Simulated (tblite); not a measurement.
Problem. What does the GFN2-xTB structure of `C(O)(=O)C#CCN[SiH3]` look like in three dimensions?

Solution. 
```xyz
15
C4H7NO2Si angstrom
O      3.9524    1.5655   -0.7804
C      3.2514    0.6809   -0.3631
O      3.7295   -0.4355    0.2060
C      1.8161    0.6825   -0.4073
C      0.6181    0.7554   -0.5017
C     -0.8301    0.7629   -0.5192
N     -1.3695   -0.3582    0.2123
Si    -2.8417   -1.1496   -0.1847
H      4.6990   -0.4105    0.2166
H     -1.1704    0.6955   -1.5567
H     -1.1723    1.7309   -0.1160
H     -1.0236   -0.3945    1.1584
H     -4.0410   -0.3144   -0.0023
H     -2.7404   -1.5041   -1.6013
H     -2.8819   -2.2990    0.7117
```

Orientation and origin are arbitrary. Atoms count from 1 in this order. Si8 (SiH3 silicon) is distorted tetrahedral (angles from 104.2° to 114.1°). The C–C distances run from 1.204 Å (C4≡C5, drawn triple) to 1.448 Å (C5–C6, drawn single), a spread of 0.244 Å. N7 (silicon-bound nitrogen) has angles 124.1°, 119.6° and 112.1°, sum 355.8°, 0.16 Å off the plane of its three neighbours. The C–O distances run from 1.203 Å (O1=C2, drawn double) to 1.341 Å (C2–O3, drawn single), a spread of 0.138 Å.

Bonds between heavy atoms (Å): O1=C2 1.203, C2–O3 1.341, C2–C4 1.436, C4≡C5 1.204, C5–C6 1.448, C6–N7 1.443, N7–Si8 1.718.

Computed geometry: GFN2-xTB, gas phase.

Point group: C1 (no symmetry element, even within 0.4 Å). Its GFN2-xTB frequencies are all real (lowest 23 cm⁻¹). One conformer, not necessarily the lowest (O1–C2–O3–H 0°, C5–C6–N7–Si8 -148°). 2 starts were optimised and ended at 0.00 and 0.05 kcal/mol (GFN2-xTB); the lowest of these is shown.

Time: 1.6 s of wall time. Hardware: Arm Neoverse N1, one thread, no GPU, shared host with 64 logical CPUs at a one-minute load of 60. This is the geometry optimisation.
